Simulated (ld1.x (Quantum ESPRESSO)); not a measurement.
## PBEsol TM dataset for Pb (Z = 82), scalar-relativistic all-electron reference.

```
Element                 : lead
Generator               : ld1.x (Quantum ESPRESSO) 7.5
Type                    : norm-conserving Troullier–Martins (Kleinman–Bylander form)
Functional              : PBEsol
Relativity              : scalar-relativistic
Frozen core             : [Xe] 4f14
Valence charge          : 14
Reference configuration : 5d10 6s2 6p1 (charge +1)
Partial waves           : 6s (bound): rc 0.95 bohr; 6p (bound): rc 2.50 bohr; 5d (bound): rc 1.45 bohr
Local potential         : all-electron potential smoothed inside 0.75 bohr (lloc = -1)
Core correction         : Bessel-smoothed model core inside 0.45 bohr
```

All-electron outer shells of the reference configuration (PBEsol, scalar-relativistic, ld1.x):

```csv
shell,level (eV),outermost node (bohr),outermost maximum (bohr)
5p,-93.54,0.49,0.88
5d,-28.86,0.52,1.07
6s,-19.31,1.01,1.95
6p,-9.88,1.18,2.50
```

Problem. Is a potential produced?

Solution. No. ld1.x (Quantum ESPRESSO) 7.5 stopped with "run_pseudo: Errors in PS-KS equation": the pseudo-atom solver did not find the valence states with the expected number of nodes, which is the usual sign of a ghost state. The 6s radius of 0.95 bohr lies inside the outermost node of the all-electron wave at 1.01 bohr. Before that it printed "Warning: n=1, l=0 expected 0 nodes, found 1".

Timing: the calculation behind this lasted 0.67 s of wall time on one thread (processor not recorded).
